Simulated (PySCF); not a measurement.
Several species in one continuum solvent.

Computed with PySCF at PBE0/pcSseg-1, non-relativistic, each on one gas-phase PBE0-D3(BJ)/def2-SVP geometry that isn't relaxed in the solvent. The solvent is an IEF-PCM continuum (cavity from Bondi-type radii × 1.2). Only the electrostatic response of the medium enters.

Problem. Order them by E(solvent) − E(gas) in chloroform (ε = 4.711), most negative first (kcal/mol).
A. pentacarbon monoxide, `[C-]#CC#CC#[O+]`
B. `[CH:1]#[C:2][CH2:3][CH2:4][CH3:5]` with C2–C3–C4–C5 180° (1-pentyne)
C. `[BH2:1][PH2+:2][SiH2:3][N:4]([CH3:5])[CH3:6]` (charge +1) with H–B1–P2–Si3 90° and -85°, B1–P2–Si3–N4 48°, P2–Si3–N4–C5 -80°
D. `CC#CC#Cc1cc(=O)c1=O`
E. spiropentane (`C1CC12CC2`)

Solution. C (-40.8), D (-6.4), A (-3.3), B (-2.4), E (-0.9).

```tsv
SMILES	charge	ΔE (kcal/mol)	polarisation term (kcal/mol)	HOMO shift (eV)	dipole gas (D)	dipole solvent (D)	atoms
B[PH2+][SiH2]N(C)C	1	-40.8	-41.4	+3.16	–	–	18
CC#CC#Cc1cc(=O)c1=O	0	-6.4	-7.4	-0.05	7.04	8.50	15
[C-]#CC#CC#[O+]	0	-3.3	-4.3	+0.13	3.48	5.05	6
C#CCCC	0	-2.4	-2.6	-0.13	0.85	1.06	13
C1CC12CC2	0	-0.9	-0.9	+0.01	0.00	0.00	13
```

The ion comes first with 40.8 kcal/mol, the neutral species gain 6.4 at most. The polarisation term is half the interaction of the solute with the induced surface charges. No dipole is given for ions, as it depends on the origin.

Run times: 10 timed runs behind this (PBE0/pcSseg-1 NMR shielding; inputs of 6 to 18 atoms) took 4.1 s to 2.1 min of wall time each (median 23 s), on 1 to 2 threads of Arm Neoverse V1 or Intel Xeon at 2.5 GHz (where recorded). Some hosts were shared, so the times are rough.
